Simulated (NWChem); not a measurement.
GaH5O2; SMILES of its parts O.[OH][GaH2]

```xyz
8

Ga     0.2742     0.5041    -0.0001
H      0.7511     1.0466    -1.4008
H      0.8250     0.8213     1.4424
O     -1.5078    -0.1068     0.0678
H     -2.0280     0.1126    -0.7261
O      0.4763    -1.6513    -0.0775
H     -0.5325    -1.5323    -0.0289
H      0.7347    -2.0104     0.7939
```
Atoms are numbered in this order, from 1.

Program: NWChem. Pople sets run with spherical d functions. The geometry was optimised at PBE-D3(BJ)/def2-SVP.

For level PBE/3-21G:

| Property | Value |
|---|---|
| highest occupied level (eV) | -5.81 |
| orbital gap (eV) | 5.44 |
| dipole (D) | 1.63 |

Problem. How do the values read with level PBE/6-311G** instead?

Solution. 
| Quantity | Value |
|---|---|
| highest occupied level (eV) | -6.49 |
| orbital gap (eV) | 5.55 |
| dipole (D) | 1.29 |
